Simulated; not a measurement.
Species: Al V. Configuration: [He] 2s2 2p5. Calculated with a radial shooting solver on a logarithmic mesh with Libxc functionals: scalar-relativistic Kohn-Sham, SCAN, spin-polarised, spherical densities, finite nucleus; open shells are filled with parallel spins first; meta-GGA in the generalised Kohn-Sham scheme; Fermi nuclear charge, rms radius 3.061 fm.

Unscreened Slater integrals over Kohn-Sham orbitals (cm^-1). They are taken over the spin-up orbitals.

\begin{tabular}{lr}
integral & value \\ \hline
F0(2p,2p) & 358280 \\
F2(2p,2p) & 165680 \\
F0(2p,2s) & 342130 \\
G1(2p,2s) & 204390 \\
F0(2p,1s) & 501980 \\
G1(2p,1s) & 69064 \\
F0(2s,2s) & 331540 \\
F0(2s,1s) & 468110 \\
G0(2s,1s) & 38544 \\
F0(1s,1s) & 1719400 \\
\end{tabular}

Derived for the open shells (J is the average intra-shell exchange parameter used in DFT+U). 2p: J = F2/5 = 33140 cm^-1.

The run behind this took 0.11 s on one thread of Intel Xeon Platinum 8375C. The host was shared with other jobs.
